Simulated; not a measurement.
Reactions of C₃H₃AlOSe (`O=[CH][AlH][C]#C[SeH]`).

Program: an electronic-structure code. Geometries: PBE0-D4/def2-TZVP. ΔE: electronic, gas phase. CCSD(T)/CBS is the MP2 limit (def2-TZVPP, def2-QZVPP) plus CCSD(T) − MP2 in def2-TZVPP, frozen cores. This one scheme is used for every species, atoms too. For atomizations the MP2-based limit and the directly extrapolated one differ by several kJ/mol either way, and by 10 to 25 for some Ge, Se and Sn compounds, so smaller differences from it don't rank the levels. DFT in def2-TZVPP. No spin–orbit coupling; open shells (•) take unrestricted orbitals. Spin–orbit coupling would lower the free atoms: a little for Al, C, O; clearly for Se. Bonds to Se are less sure, by a few kJ/mol each and by 10 to 20 or more in all where they break to atoms, as the def2 sets lack core-valence functions. Scalar relativity is left out up to krypton. One conformer a species, not always the lowest.

| reaction | CCSD(T)/CBS(def2) (kJ/mol) |
| --- | --- |
| `O=[CH][AlH][C]#C[SeH]` → Al• + 3 C• + 3 H• + O• + Se• | ? |
| `O=[CH][AlH][C]#C[SeH]` + CH₄ → `[CH3][AlH][CH]=O` + `C#C[SeH]` | 76 |
| `O=[CH][AlH][C]#C[SeH]` + H₂O → `O=[CH][AlH][OH]` + `C#C[SeH]` | -70 |
| `O=[CH][AlH][C]#C[SeH]` + H–F → `O=[CH][AlH][F]` + `C#C[SeH]` | -117 |
| `O=[CH][AlH][C]#C[SeH]` + `OO` → `O=[CH][AlH][OH]` + `OC#C[SeH]` | -316 |
| `O=[CH][AlH][C]#C[SeH]` + NH₃ → `[NH2][AlH][CH]=O` + `C#C[SeH]` | -30 |
| `O=[CH][AlH][C]#C[SeH]` + CH₃NH₂ → `[CH3][AlH][CH]=O` + `NC#C[SeH]` | ? |

Q: Fill in the missing values. (Estimate.)

A: the program gave: `O=[CH][AlH][C]#C[SeH]` → Al• + 3 C• + 3 H• + O• + Se•: +3421.3 kJ/mol; `O=[CH][AlH][C]#C[SeH]` + CH₃NH₂ → `[CH3][AlH][CH]=O` + `NC#C[SeH]`: +42.0 kJ/mol.

Largest T1 diagnostic: 0.018, for Al•.

Wall-clock times of runs on species here (2 to 9 atoms): PBE0-D4/def2-TZVPP single point (14 runs), 0.15 to 4.4 s each; MP2/def2-QZVPP single point (9 runs), 4.9 to 33 s each; PBE0-D4/def2-TZVP relaxation (14 runs), 0.76 to 37 s each; PBE0-D4/def2-TZVP vibrational analysis (14 runs), 0.8 s to 3 min each. They ran on 2 to 4 threads of various AMD EPYC and Arm Neoverse processors (where recorded). Some hosts were shared, and the program was a development build.
